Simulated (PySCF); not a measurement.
**C₆ coefficients of unlike pairs at PBE**

Calculated with PySCF 2.14 from the dipole response of each species, C₆(A,B) = (3/π) ∫ α_A(iu) α_B(iu) du, in atomic units, from isotropic polarisabilities. For ions this is the dispersion term alone; charge-induced terms of lower order in 1/R come first.

```tsv
species	configuration	basis	relativity	α (bohr³)	C₆ (like pair)
Rn	[Rn] (1S)	x2c-TZVPPall with one added diffuse shell each of s, p, d, f type (12s8p7d4f)	spin-free X2C	35.06	437.9
I³⁺	[Kr] 4d10 5s2 5p2 (3P)	x2c-QZVPPall with one added diffuse shell each of s, p, d, f type (14s10p8d5f1g)	spin-free X2C	10.05	57.27
Kr	[Kr] (1S)	aug-cc-pVTZ-DK (7s6p4d2f)	spin-free X2C	17.69	138.4
Mg	[Ne] 3s2 (1S)	dyall-av2z (14s10p4d)	none	73.91	657.8
```

**Question.** Estimate C₆ for I³⁺ with Rn.

**Answer.** The integral gives 154.8. The combination rule 2 C_A C_B / (C_A α_B/α_A + C_B α_A/α_B) gives 154.2 and the geometric mean 158.4.

No spin-orbit coupling is included.

The other pairs:

```csv
pair,C₆
"Mg, Rn",466.7
"Mg, I³⁺",148.8
"Kr, I³⁺",87.98
"Mg, Kr",249.1
"Kr, Rn",245.1
```
